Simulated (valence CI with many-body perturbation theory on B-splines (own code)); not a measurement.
## Which ion has this spectrum?

A relativistic CI+MBPT calculation for an atom or ion with 16 electrons gives these levels (eV):

```
J  Parity       E     g
2    even     0.0  1.31
0    even    32.3      
2     odd   381.9  1.03
3     odd   395.9  1.04
1     odd   396.9  1.05
0     odd   397.6      
2    even   780.6  0.76
0    even   823.3      
4     odd   824.2  1.22
2     odd   839.8  1.19
3     odd   866.5  1.20
1     odd   886.2  1.06
3    even  1233.0  1.05
2    even  1250.3  1.14
```

The energies are calculated, and their last digits are not significant.

(1) Which is it?
A. Hs92+
B. Bh91+
C. Rf88+
D. Mt93+

Results:

(1) B. Bh91+, ground level (3s^2 3p1/2^2 3p3/2^2) J=2.

Time and hardware: the calculation behind this took 5.7 min of wall time on one thread of Intel Xeon at 2.3 GHz. The host was shared with other jobs, which can slow a run.
